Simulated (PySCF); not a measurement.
# Spinor energies of Es⁹⁷⁺ (einsteinium, charge +97)

Start: 1s2. Calculated with PySCF 2.14 in an uncontracted even-tempered set (15 s from 47 bohr⁻², ratio 2.6; 13 p from 62 bohr⁻², ratio 2.6; 6 d from 63 bohr⁻², ratio 2.8; 3 f from 2600 bohr⁻², ratio 2.8): generalised Hartree-Fock with the X2C-1e Hamiltonian and a Gaussian nucleus; spin-orbit coupling (SO) screened by Boettger's factors.

```csv
spinor shell,electrons,"ε, screened SO (eV)",weight of nominal j (screened SO),"rms radius, screened SO (bohr)"
1s1/2,2,-154862.9,1.000,0.0135
```

| quantity | screened SO |
| --- | --- |
| E (hartree) | -11470.65872 |
| M_J | 0 |
| ⟨J²⟩ | 0.000 |
| ⟨L²⟩ | 0.000 |
| ⟨S²⟩ | 0.000 |

Breit and QED terms are absent; they matter most for the inner s and p1/2 levels.

Densities and radii are taken from the X2C orbitals without a picture-change correction, which distorts them close to the nucleus.
